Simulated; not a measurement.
Results of a calculation; reference values are marked as such.
Ac72+, configuration [Ne] 3s2 3p4.75 4s0.25 (fractional occupations, a model configuration).

Code: a radial shooting solver on a logarithmic mesh with Libxc functionals. Model: scalar-relativistic Kohn-Sham, r2SCAN, spin-polarised, spherical densities, finite nucleus; open shells are filled with parallel spins first (spin-orbit coupling, left out, can overturn this in heavy ions); meta-GGA in the generalised Kohn-Sham scheme; Fermi nuclear charge, rms radius 5.6697 fm.

Energy parts (hartree):
part                       energy
total                 -19324.4811
kinetic                23279.4503
electron-nucleus      -44118.4941
Hartree                 1731.8161
exchange-correlation    -217.2534

Orbitals (lengths in bohr, moments of r in powers of bohr; r(90%) holds 90 % of the orbital's charge):
[
 {"orbital": "1s up", "occ.": "1", "eigenvalue (hartree)": "-4166.906", "<r>": "0.01433", "<1/r>": "115.7", "<r^4>": "2.332e-07", "r(90%)": "0.0264"},
 {"orbital": "1s down", "occ.": "1", "eigenvalue (hartree)": "-4166.550", "<r>": "0.01433", "<1/r>": "115.7", "<r^4>": "2.332e-07", "r(90%)": "0.0264"},
 {"orbital": "2s up", "occ.": "1", "eigenvalue (hartree)": "-950.8524", "<r>": "0.05967", "<1/r>": "27.53", "<r^4>": "0.00003103", "r(90%)": "0.0929"},
 {"orbital": "2s down", "occ.": "1", "eigenvalue (hartree)": "-950.7251", "<r>": "0.05966", "<1/r>": "27.52", "<r^4>": "0.00003100", "r(90%)": "0.0929"},
 {"orbital": "2p up", "occ.": "3", "eigenvalue (hartree)": "-835.4321", "<r>": "0.05498", "<1/r>": "23.37", "<r^4>": "0.00002692", "r(90%)": "0.0896"},
 {"orbital": "2p down", "occ.": "3", "eigenvalue (hartree)": "-835.1716", "<r>": "0.05498", "<1/r>": "23.36", "<r^4>": "0.00002690", "r(90%)": "0.0896"},
 {"orbital": "3s up", "occ.": "1", "eigenvalue (hartree)": "-376.4501", "<r>": "0.1460", "<1/r>": "10.87", "<r^4>": "0.0008709", "r(90%)": "0.213"},
 {"orbital": "3s down", "occ.": "1", "eigenvalue (hartree)": "-375.6529", "<r>": "0.1460", "<1/r>": "10.86", "<r^4>": "0.0008728", "r(90%)": "0.213"},
 {"orbital": "3p up", "occ.": "3", "eigenvalue (hartree)": "-342.9602", "<r>": "0.1466", "<1/r>": "9.695", "<r^4>": "0.0009399", "r(90%)": "0.218"},
 {"orbital": "3p down", "occ.": "1.75", "eigenvalue (hartree)": "-342.1549", "<r>": "0.1467", "<1/r>": "9.691", "<r^4>": "0.0009413", "r(90%)": "0.218"},
 {"orbital": "3d up", "occ.": "0", "eigenvalue (hartree)": "-318.1926", "<r>": "0.1306", "<1/r>": "9.032", "<r^4>": "0.0006380", "r(90%)": "0.199"},
 {"orbital": "3d down", "occ.": "0", "eigenvalue (hartree)": "-317.5352", "<r>": "0.1305", "<1/r>": "9.040", "<r^4>": "0.0006365", "r(90%)": "0.199"},
 {"orbital": "4s up", "occ.": "0.25", "eigenvalue (hartree)": "-197.1680", "<r>": "0.2755", "<1/r>": "5.647", "<r^4>": "0.01006", "r(90%)": "0.389"},
 {"orbital": "4s down", "occ.": "0", "eigenvalue (hartree)": "-195.9920", "<r>": "0.2754", "<1/r>": "5.667", "<r^4>": "0.01009", "r(90%)": "0.389"},
 {"orbital": "4p up", "occ.": "0", "eigenvalue (hartree)": "-183.7998", "<r>": "0.2819", "<1/r>": "5.181", "<r^4>": "0.01131", "r(90%)": "0.401"},
 {"orbital": "4p down", "occ.": "0", "eigenvalue (hartree)": "-182.6000", "<r>": "0.2820", "<1/r>": "5.192", "<r^4>": "0.01140", "r(90%)": "0.402"}
]

The highest occupied level is 4s up at -5365.2 eV. The configuration is held as typed, so some empty levels lie below it. Summed over all electrons, <r^2> = 0.2194 bohr^2, which gives a Langevin (diamagnetic) susceptibility term of -0.174 x 10^-6 cm^3/mol. The spin density at the nucleus is 8610 e/bohr^3 (1s -212, 2s 139, 3s 140, 4s 8544). The density falls to 0.001 e/bohr^3 at r = 0.60 bohr. The electron density at the nucleus is 5.3e+06 e/bohr^3 (large components only).

The run behind this took 0.13 s of wall time on one thread (processor not recorded).
